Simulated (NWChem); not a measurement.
InH3O2Cl2; SMILES of its parts O.[OH][In]([Cl])[Cl]

```xyz
8

In    -0.0564    -0.0316    -0.1376
Cl     1.2683     1.8918     0.0124
Cl     0.8830    -2.1480     0.1743
O     -1.8357     0.1330    -1.0916
H     -2.0477    -0.5544    -1.7319
O     -1.6457     0.4504     1.4443
H     -2.2806     0.4380     0.6872
H     -1.6317     1.3526     1.7906
```
Atoms are numbered in this order, from 1.

Program: NWChem. Coordinates come from a PBE0/def2-SVP optimisation. No frequency run checked for a minimum. def2 effective core potentials on In; no spin-orbit coupling. Total energies compare along this basis series because the functional is fixed.

| level | basis functions | energy (Ha) | highest occupied level (eV) | orbital gap (eV) | dipole (D) |
|---|---|---|---|---|---|
| TPSS/def2-SVP | 105 | -1262.4897 | -7.09 | 4.48 | 3.31 |
| TPSS/def2-SVPD | 156 | -1262.5252 | -7.57 | 4.53 | 3.12 |
| TPSS/def2-TZVP | 204 | -1263.0064 | -7.42 | 4.60 | 3.16 |
| TPSS/def2-TZVPP | 238 | -1263.0102 | -7.42 | 4.60 | 3.16 |
